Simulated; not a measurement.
The actinium ion Ac38+, configuration [Kr] 4d10 4f5 (the NIST ground configuration).

Calculated with a radial shooting solver on a logarithmic mesh with Libxc functionals: scalar-relativistic Kohn-Sham, LDA (Slater exchange, VWN5 correlation), spin-polarised, spherical densities, finite nucleus; open shells are filled with parallel spins first (spin-orbit coupling, left out, can overturn this in heavy ions); Fermi nuclear charge, rms radius 5.6697 fm.

Energy parts (hartree):
total: -24858.9401
kinetic: 28939.2670
electron-nucleus: -59786.2189
Hartree: 6359.5231
exchange-correlation: -371.5113

Orbitals (lengths in bohr, moments of r in powers of bohr):
orbital	occ.	eigenvalue (hartree)	<r^2>
1s down	1	-3983.333	0.0002876
1s up	1	-3983.332	0.0002876
2s up	1	-779.7697	0.004315
2s down	1	-779.7525	0.004315
2p up	3	-664.1810	0.003792
2p down	3	-664.1663	0.003791
3s up	1	-234.6851	0.02745
3s down	1	-234.4030	0.02742
3p up	3	-202.2242	0.02898
3p down	3	-201.9321	0.02894
3d up	5	-172.6830	0.02401
3d down	5	-172.4524	0.02395
4s up	1	-94.47059	0.1183
4s down	1	-94.08531	0.1186
4p up	3	-83.19926	0.1327
4p down	3	-82.83870	0.1331
4d up	5	-71.72328	0.1372
4d down	5	-71.36628	0.1377
4f up	5	-60.20992	0.1211
4f down	0	-59.79654	0.1218
5s up	0	-49.82250	0.3840
5s down	0	-49.64536	0.3857
5p up	0	-45.15677	0.4330
5p down	0	-44.99768	0.4351

The highest occupied level is 4f up at -1638.4 eV. For comparison, the ionisation energy in NIST's Atomic Spectra Database is 1680 eV (theoretical). In exact Kohn-Sham theory the highest level is minus the ionisation energy, but local and semilocal functionals leave it too shallow, through self-interaction and a potential that decays too fast; potentials with the right tail come closer. The density falls to 0.001 e/bohr^3 at r = 1.02 bohr. Spin moment in Bohr magnetons: 5. The spin density at the nucleus is -78.9 e/bohr^3 (1s 0.0, 2s -23.3, 3s -144.0, 4s 88.4).

The calculation behind this took 0.18 s on one thread (processor not recorded).
